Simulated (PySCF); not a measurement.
Isomers of C8H6O6W (singlet state), from PBE0-D3(BJ)/def2-SVP geometry optimisation, gas phase, def2 core potentials past Kr (PySCF). One conformer each, no zero-point energy, no frequencies.

Question: Which isomer lies lower at this level?
A. W(OCMe2)(CO)5 (`CC(C)=[O]->[W](<-[C-]#[O+])(<-[C-]#[O+])(<-[C-]#[O+])(<-[C-]#[O+])<-[C-]#[O+]`): A = 557.5, B = 387.2, C = 374.0 MHz, dipole 7.47 D
B. W(C(OMe)Me)(CO)5, `C[O+]=[C-](C)->[W](<-[C-]#[O+])(<-[C-]#[O+])(<-[C-]#[O+])(<-[C-]#[O+])<-[C-]#[O+]`: A = 523.9, B = 456.8, C = 416.8 MHz, dipole 4.12 D

Answer: A. That is `CC(C)=[O]->[W](<-[C-]#[O+])(<-[C-]#[O+])(<-[C-]#[O+])(<-[C-]#[O+])<-[C-]#[O+]` (W(OCMe2)(CO)5), 34.0 kcal/mol below the other.

```csv
SMILES,mapped SMILES,E (Eh),relative (kcal/mol),relative (kJ/mol),dipole (D)
CC(C)=[O]->[W](<-[C-]#[O+])(<-[C-]#[O+])(<-[C-]#[O+])(<-[C-]#[O+])<-[C-]#[O+],–,-825.63449,0.0,0.0,7.47
C[O+]=[C-](C)->[W](<-[C-]#[O+])(<-[C-]#[O+])(<-[C-]#[O+])(<-[C-]#[O+])<-[C-]#[O+],–,-825.58030,34.0,142.3,4.12
```

Of two timed runs behind this (PBE0-D3(BJ)/def2-SVP geometry optimisation; inputs of 21 atoms), the shorter took 6.6 min of wall time and the longer 8.1 min, on 2 threads of AMD EPYC 9R45 or Intel Xeon Platinum 8488C. The hosts were shared with other jobs.
